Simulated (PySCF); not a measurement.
Isomers of CH3B2N. Gas-phase values, no solvent. One relaxed conformer stands for each flexible species; it need not be the lowest. Strings in code marks are SMILES. All members: neutral, multiplicity 1. Level: ωB97X-D3(BJ)/def2-TZVP // PBE0-D3(BJ)/def2-TZVP (PySCF). Delta-SCF ions had no search for a lower state.  The removal energy is E(N − 1 electrons) − E(N electrons) at the parent's geometry; ε(HOMO) is measured against the vacuum level.

| species | −ε(HOMO) (eV) | vertical ionisation energy (Delta-SCF) (eV) |
|---|---|---|
| `B=BN=C` (B–B–N–C torsion 35°) | 7.30 | withheld |
| `B=NB=C` (B–N–B–C torsion 3°) | 8.10 | 7.98 |
| `[H]/B=C/N=B` (B–C–N–B torsion 180°) | 8.15 | 8.11 |
| `BB=C=N` (H–B–B–C torsion 105°) | 8.54 | 8.51 |
| `B=C=BN` (C–B–N–H torsion 75°) | 8.69 | 8.57 |
| `[H]/B=C\B=N` (B–C–B–N torsion 0°) | 9.26 | 9.26 |
| `BBC#N` (H–B–B–C torsion 91°) | 11.53 | 11.66 |

Question: Fit vertical ionisation energy (Delta-SCF) = a + b·x to the 6 complete rows by least squares, with x = −ε(HOMO) in eV. Give a, b and the rms residual, and predict the withheld value.

Answer: Means of the 6 rows: x̄ = 9.045, ȳ = 9.015 eV. Σ(x − x̄)² = 8.2965 and Σ(x − x̄)(y − ȳ) = 8.8265, so b = 1.064 and a = ȳ − b·x̄ = -0.609 eV. The rms residual is 0.039 eV. At x = 7.3 the line gives 7.16 eV, outside the range of the fitted rows. The run for `B=BN=C` (B–B–N–C torsion 35°) gave 7.20 eV, so the line is off by 0.04 eV, within twice the rms residual.

Codes: PySCF.
